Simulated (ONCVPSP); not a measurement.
**Building the ONCV potential for Au (Z = 79) (BLYP, scalar-relativistic).**

Au, optimised norm-conserving Vanderbilt (ONCV), made with ONCVPSP 4.0.1 (BLYP, scalar-relativistic). Core [Xe] 4f14, reference 5d10 6s1. Waves: 6s: rc 1.75 bohr, ncon 4, nbas 8, qcut 3.8 1/bohr, 2 projectors, debl 3.7 Ha; p scattering state at 0.08 Ha: rc 1.90 bohr, ncon 3, nbas 8, qcut 4.6 1/bohr, 3 projectors, debl 1.8 Ha; 5d: rc 1.90 bohr, ncon 4, nbas 9, qcut 6.4 1/bohr, 2 projectors, debl 0.5 Ha; f scattering state at 0.16 Ha: rc 1.60 bohr, ncon 4, nbas 7, qcut 6.3 1/bohr, 2 projectors, debl 2.9 Ha. Local part: polynomial inside 1.20 bohr (lpopt 5, dvloc0 0 Ha). Core correction: Teter function fitted to the true core (icmod 2), fcfact 0.65.

All-electron outer shells of the reference configuration (BLYP, scalar-relativistic, ld1.x):

```json
{"shell": "5p", "level (eV)": "-59.70", "outermost node (bohr)": "0.52", "outermost maximum (bohr)": "0.96"}
{"shell": "5d", "level (eV)": "-6.77", "outermost node (bohr)": "0.56", "outermost maximum (bohr)": "1.21"}
{"shell": "6s", "level (eV)": "-5.78", "outermost node (bohr)": "1.11", "outermost maximum (bohr)": "2.32"}
```

Task: Is a potential produced?

Result: No. ONCVPSP 4.0.1 stopped with "optimize: ERROR ps0norm > uunorm, code will stop": the continuity conditions at rc already need more norm inside rc than the all-electron wave has, so norm conservation cannot be met. It happened in the s channel.

Time and hardware: the ONCVPSP run behind this lasted 0.3 s of wall time on one thread (processor not recorded).
